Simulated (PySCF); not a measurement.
Al2Br6, singlet, geometry from GFN2-xTB (such geometries of metal compounds can be far from the true shape).

The PySCF input:
```python
from pyscf import gto, scf, dft

mol = gto.Mole()
mol.atom = '''
    Al    1.76634901   -0.01574211   -0.03442948
    Al   -1.73190687   -0.00335535   -0.00237179
    Br    0.02320804    1.74316267   -0.03587560
    Br    2.71911860    0.00299262    1.99039417
    Br    2.66412373   -0.04103957   -2.08418245
    Br    0.01112647   -1.76187084    0.01362717
    Br   -2.64733679    0.03533373    2.03921336
    Br   -2.66715611   -0.03558761   -2.03533780
'''
mol.basis = 'sto-3g'
mol.verbose = 4
mol.build()

mf = dft.RKS(mol)
mf.xc = 'b3lyp'
mf = mf.density_fit(auxbasis='def2-universal-jkfit')
mf.kernel()
```

Q: What is the computed nuclear repulsion energy (DF-B3LYP/STO-3G run with PySCF)?

A: 3348.5466 Eh

Q: What is the computed dipole moment (DF-B3LYP/STO-3G)?

A: 0.01 D

Q: What is the computed Mulliken (on the basis functions themselves) charges in atom order (DF-B3LYP/STO-3G)?

A: Al1 0.72, Al2 0.72, Br3 -0.21, Br4 -0.25, Br5 -0.25, Br6 -0.21, Br7 -0.25, Br8 -0.25

Q: What is the computed number of basis functions (DF-B3LYP/STO-3G)?

A: 126

Q: Estimate the total energy that DF-B3LYP/STO-3G returns for this input.

A: -15755.468906 Ha

Q: What is the computed HOMO energy (DF-B3LYP/STO-3G)?

A: -5.33 eV
